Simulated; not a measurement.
A nucleus of charge 101.4 with 100 electrons, configuration [Rn] 5f13 7s1. Method: Dirac Kohn-Sham, LDA (Slater exchange, Perdew-Wang correlation), spin-unpolarised, spherical densities, point nucleus; open shells fill j = l - 1/2 first; computed with a radial shooting solver on a logarithmic mesh with Libxc functionals.

Normalised radial functions P(r) = r R(r) (large component), r in bohr:

r	6s1/2	5f7/2
0.002402	0.1403	0.0000
0.002819	0.1465	0.0000
0.003308	0.1509	0.0000
0.003851	0.1528	0.0000
0.004519	0.1515	0.0000
0.005303	0.1460	0.0000
0.006174	0.1359	0.0000
0.007245	0.1191	0.0001
0.008502	0.0951	0.0001
0.009978	0.0632	0.0002
0.01162	0.0256	0.0004
0.01363	-0.0209	0.0007
0.016	-0.0724	0.0012
0.01862	-0.1224	0.0020
0.02185	-0.1708	0.0035
0.02564	-0.2074	0.0061
0.03009	-0.2232	0.0103
0.03503	-0.2107	0.0168
0.04111	-0.1623	0.0275
0.04825	-0.0766	0.0441
0.05617	0.0322	0.0675
0.06591	0.1572	0.1029
0.07735	0.2626	0.1518
0.09077	0.3116	0.2158
0.1057	0.2769	0.2897
0.124	0.1445	0.3766
0.1455	-0.0622	0.4621
0.1694	-0.2691	0.5261
0.1988	-0.4122	0.5542
0.2333	-0.3995	0.5190
0.2738	-0.2029	0.4036
0.3187	0.1047	0.2158
0.374	0.4311	-0.0503
0.4389	0.6071	-0.3531
0.511	0.5359	-0.6312
0.5996	0.2082	-0.8662
0.7037	-0.2690	-1.0069
0.8258	-0.7275	-1.0422
0.9614	-1.0144	-0.9903
1.128	-1.0998	-0.8728
1.324	-0.9886	-0.7224
1.541	-0.7739	-0.5737
1.809	-0.5200	-0.4287
2.122	-0.3026	-0.3050
2.491	-0.1513	-0.2063
2.9	-0.0672	-0.1349
3.403	-0.0238	-0.0809
3.993	-0.0068	-0.0448
4.649	-0.0017	-0.0233
5.455	-0.0003	-0.0104
6.402	0.0000	-0.0040
7.513	0.0000	-0.0013
8.746	0.0000	-0.0004
10.26	0.0000	-0.0001

6s1/2: eigenvalue -75.075 eV, 5 radial nodes at r = 0.0127, 0.0538, 0.139, 0.304, 0.645 bohr, <r> = 1.22 bohr, 90 % of the charge inside 1.73 bohr. 5f7/2: eigenvalue -17.034 eV, 1 radial node at r = 0.364 bohr, <r> = 1.08 bohr, 90 % of the charge inside 1.74 bohr.

The run behind this needed 0.2 s of wall time on one thread (processor not recorded).
